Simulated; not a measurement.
The astatine ion At64+, 21 electrons, occupied as [Ar] 3d3.

All-electron calculation, Dirac Kohn-Sham, PBE, spin-unpolarised, spherical densities, point nucleus; open shells are shared between the two j in proportion to 2j + 1. Program: a radial shooting solver on a logarithmic mesh with Libxc functionals.

Energy parts (eV):
total: -505754.51
kinetic: 615080.81
electron-nucleus: -1174114.56
Hartree: 59715.05
exchange-correlation: -6435.81

Orbitals (lengths in bohr, moments of r in powers of bohr; r(max) is where P^2 peaks):
\begin{tabular}{lrrrrr}
orbital & occ. & eigenvalue (eV) & r(max) & <r^2> & small-component weight \\ \hline
1s1/2 & 2 & -100607.1 & 0.009288 & 0.0003247 & 1.06e-01 \\
2s1/2 & 2 & -22066.86 & 0.05437 & 0.004785 & 2.50e-02 \\
2p1/2 & 2 & -21439.23 & 0.03952 & 0.003346 & 2.50e-02 \\
2p3/2 & 4 & -18806.11 & 0.04751 & 0.004483 & 2.18e-02 \\
3s1/2 & 2 & -8434.245 & 0.1489 & 0.02836 & 9.36e-03 \\
3p1/2 & 2 & -8184.263 & 0.1380 & 0.02535 & 9.27e-03 \\
3p3/2 & 4 & -7513.127 & 0.1525 & 0.03029 & 8.42e-03 \\
3d3/2 & 1.2 & -7161.815 & 0.1166 & 0.02223 & 8.21e-03 \\
3d5/2 & 1.8 & -7012.967 & 0.1205 & 0.02352 & 8.00e-03 \\
\end{tabular}

The highest occupied level is 3d5/2 at -7013.0 eV. The density falls to 0.001 e/bohr^3 at r = 0.52 bohr. Summed over all electrons, <r^2> = 0.3325 bohr^2, which gives a Langevin (diamagnetic) susceptibility term of -0.263 x 10^-6 cm^3/mol.

Timing: the calculation behind this took 0.1 s on one thread (processor not recorded).
